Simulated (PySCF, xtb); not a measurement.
# C2H6ClSi+: where a starting geometry ends

The starting geometry of this gas-phase singlet was built from a drawn formula by distance geometry and a force field; its bonds are those of `C[C@H]([SiH2+])Cl`.

```xyz
10

C    -0.2292    0.9669    0.5531
C    -1.2560    0.1367    1.3165
Cl   -0.4213   -1.0041    2.4395
Si   -2.4983    1.0913    2.2766
H     0.3556    1.5545    1.2934
H    -0.6757    1.6388   -0.1917
H     0.4866    0.3377    0.0680
H    -1.7937   -0.5108    0.5796
H    -3.4377    1.7863    1.3790
H    -1.9028    2.1008    3.1652
```

Task: Predict what it relaxes into with r2SCAN-D4/def2-SVP.

Result: A new bond forms, giving a structure given below by its coordinates. Distances that change by over a tenth: C2–Cl3 (1.81 → 2.17 Å). Contacts that close: Cl3–Si4 (2.95 → 2.15 Å).

The energy falls by 1.92 eV over 21 steps:

| step | E − E(last) (eV) |
| --- | --- |
| 1 | 1.921 |
| 3 | 1.035 |
| 5 | 0.841 |
| 8 | 0.197 |
| 10 | 0.062 |
| 12 | 0.016 |
| 14 | 0.001 |
| 17 | 0.000 |
| 19 | 0.000 |
| 21 | 0.000 |

Final geometry (Å):

```yaml
atoms:
  - { symbol: C, position_ang: [0.0137, 0.8304, 0.5671] }
  - { symbol: C, position_ang: [-1.2961, 0.3251, 0.9963] }
  - { symbol: Cl, position_ang: [-1.1444, -0.8409, 2.8240] }
  - { symbol: Si, position_ang: [-2.3033, 0.9338, 2.4429] }
  - { symbol: H, position_ang: [0.5116, 1.4908, 1.2901] }
  - { symbol: H, position_ang: [-0.2304, 1.4380, -0.3337] }
  - { symbol: H, position_ang: [0.6894, 0.0363, 0.2150] }
  - { symbol: H, position_ang: [-1.7694, -0.4325, 0.3517] }
  - { symbol: H, position_ang: [-3.7466, 0.6353, 2.4499] }
  - { symbol: H, position_ang: [-1.7619, 2.0846, 3.1896] }
```

From the same start GFN2-xTB reaches the same bonding as this run.

No frequencies were run, so the end isn't proven a minimum. Run with PySCF 2.14.0, 8 min on 2 threads of Intel(R) Xeon(R) Processor @ 2.50GHz (Skylake/Cascade Lake), on a shared host.
